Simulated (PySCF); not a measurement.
One ligand Y is varied and pulled off as a radical: Zn(Cl)1–Y. All species are isolated molecules in the gas phase. One relaxed conformer stands for each flexible species; it need not be the lowest. Multiplicities are imposed; where one is given, others were not computed. All members: neutral, multiplicity 1. Level: TPSSh-D3(BJ)/def2-TZVP // r2SCAN-D4/def2-SVP (PySCF), beside PBE-D3(BJ)/def2-TZVP // r2SCAN-D4/def2-SVP (PySCF) at the same geometries. 

| species | HOMO–LUMO gap, PBE (eV) | HOMO–LUMO gap, TPSSh-D3(BJ) (eV) |
|---|---|---|
| [Zn(Cl)(N(CH3)2)] | 3.16 | 4.25 |
| [Zn(Cl)(OCH3)] | 4.01 | 5.25 |
| [Zn(Cl)(NH2)] | 4.26 | 5.36 |
| [Zn(Cl)(OH)] | 4.75 | 6.00 |
| [Zn(Cl)(F)] | 5.22 | 6.44 |
| [Zn(Cl)(CH3)] | 5.98 | withheld |

**Question.** Fit y = a + b·x, y being the HOMO–LUMO gap at the first level, to the 5 complete rows by least squares, with x = the PBE value in eV. Give a, b and the rms residual, and predict the withheld value.

**Answer.** Means of the 5 rows: x̄ = 4.28, ȳ = 5.46 eV. Σ(x − x̄)² = 2.4322 and Σ(x − x̄)(y − ȳ) = 2.5889, so b = 1.064 and a = ȳ − b·x̄ = 0.906 eV. The rms residual is 0.054 eV. At x = 5.98 the line gives 7.27 eV, outside the range of the fitted rows. The run for [Zn(Cl)(CH3)] gave 7.12 eV, so the line is off by 0.15 eV, more than twice the rms residual.

Codes: PySCF.
